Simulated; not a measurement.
Species: U80+. Configuration: [Ne] 3s2.

Method: scalar-relativistic Kohn-Sham, exchange-only LDA, spin-polarised, spherical densities, point nucleus; computed with a radial shooting solver on a logarithmic mesh with Libxc functionals.

Energy parts (eV):
| part | energy |
|---|---|
| total | -516593.15 |
| kinetic | 643176.75 |
| electron-nucleus | -1188905.83 |
| Hartree | 33997.74 |
| exchange | -4861.81 |

Orbitals (lengths in bohr, moments of r in powers of bohr):
1s: occ. 2; eigenvalue (eV) -123995.2; <r> 0.01363; <r^4> 1.947e-07; <1/r> 123.0
2s: occ. 2; eigenvalue (eV) -29266.92; <r> 0.05663; <r^4> 0.00002524; <1/r> 29.33
2p: occ. 6; eigenvalue (eV) -25627.83; <r> 0.05256; <r^4> 0.00002245; <1/r> 24.46
3s: occ. 2; eigenvalue (eV) -11962.40; <r> 0.1372; <r^4> 0.0006794; <1/r> 11.72

The highest occupied level is 3s at -11962.4 eV. The density falls to 0.001 e/bohr^3 at r = 0.41 bohr.

Run time: the calculation behind this took 0.15 s (wall time) on one thread (processor not recorded).
